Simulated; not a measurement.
Consider the redistribution: `[NH2][Al]([OH])[F]` + `B[SiH2]C[SiH3]` → `[NH2][Al]([OH])[CH2][SiH3]` + `B[SiH2]F`.

Calculated with an electronic-structure code (gas phase, PBE0-D4/def2-TZVP geometries, no zero-point term in ΔE). CBS: MP2 limit from def2 TZ/QZ plus the TZ coupled-cluster correction, frozen cores. DFT in def2-TZVPP. B3LYP here is the variant with VWN-RPA as its local correlation; programs differ in this. One conformer a species, not always the lowest.

| level | ΔE (kJ/mol) | difference from CCSD(T)/CBS |
| --- | --- | --- |
| PBE-D4 | 41.6 | -2.5 |
| r2SCAN-D4 | 41.9 | -2.2 |
| PBE0-D4 | 42.6 | -1.5 |
| B3LYP-D4 | 40.8 | -3.3 |
| ωB97X-V | 40.7 | -3.4 |
| B2PLYP | 41.6 | -2.5 |
| PBE | 40.6 | -3.5 |
| r2SCAN | 41.8 | -2.3 |
| PBE0 | 41.9 | -2.2 |
| HF/def2-TZVPP | 38.6 | -5.5 |
| MP2/def2-TZVPP | 46.1 | 2.0 |
| MP2/def2-QZVPP | 45.9 | 1.8 |
| SCS-MP2/def2-QZVPP | 44.0 | -0.1 |
| HF/CBS(def2) | 38.9 | -5.2 |
| MP2/CBS(def2) | 45.7 | 1.6 |
| CCSD/CBS(def2) | 43.9 | -0.2 |
| CCSD(T)/CBS | 44.1 | 0 |

Largest T1 diagnostic among the species: 0.012.

In def2-TZVPP, CCSD(T) changes the Hartree–Fock value by +5.9 kJ/mol (the triples alone add +0.1 kJ/mol) and MP2 changes it by +7.5 kJ/mol.

CCSD(T)/CBS has its own doubt, a few kJ/mol and more with outer-core shells, so smaller differences from it don't rank the levels.

Wall-clock times of runs on species here (7 to 13 atoms): PBE-D4/def2-TZVPP single point (4 runs), 1.1 to 3.2 s each; PBE0-D4/def2-TZVP vibrational analysis (3 runs), 31 s to 3.4 min each. They ran on 2 to 4 threads of Arm Neoverse V1 or Intel Xeon Platinum 8488C (where recorded). Some hosts were shared, so the times are rough. The program was a development build.
